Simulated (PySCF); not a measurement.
propyne (C3H4), singlet, at the geometry optimised at the base level.

The PySCF input:
```python
from pyscf import gto, scf, dft
from pyscf.hessian import thermo

mol = gto.Mole()
mol.atom = '''
    C    -0.00185639   -0.00189428    0.21637127
    C    -0.01221132   -0.01246052    1.42328493
    C     0.01062397    0.01084079   -1.23827295
    H    -0.02136287   -0.02179884    2.48993988
    H    -0.01065895    1.03640346   -1.62400978
    H     0.91151435   -0.47546421   -1.62933389
    H    -0.85883012   -0.51805633   -1.64489574
'''
mol.basis = '6-31g*'
mol.verbose = 3
mol.nucprop = {4: {'mass': 2.0141018}}
mol.build()

mf = dft.RKS(mol)
mf.xc = 'pbe0'
mf.kernel()
hess = mf.Hessian().kernel()
freq = thermo.harmonic_analysis(mf.mol, hess)
print('frequencies / cm-1', freq['freq_wavenumber'].round(1))
th = thermo.thermo(mf, freq['freq_au'], 298.15, 101325)
print('ZPE / Eh', th['ZPE'][0])
```

Problem. What HOMO energy does PySCF with PBE0/6-31G*, frequencies give?

Solution. -7.37 eV

Problem. Predict the HOMO-LUMO gap from PBE0/6-31G*, frequencies.

Solution. 9.26 eV

Problem. What is the computed harmonic frequencies (imaginary ones negative) (PBE0/6-31G*, frequencies)?

Solution. 338, 338, 480, 480, 957, 1067, 1067, 1439, 1505, 1505, 2106, 2748, 3067, 3142, 3142 cm⁻¹

Problem. Predict the Mulliken (on the basis functions themselves) charges in atom order from PBE0/6-31G*, frequencies.

Solution. C1 0.26, C2 -0.48, C3 -0.65, H4 0.23, H5 0.21, H6 0.21, H7 0.21

Problem. Predict the number of basis functions from PBE0/6-31G*, frequencies.

Solution. 50
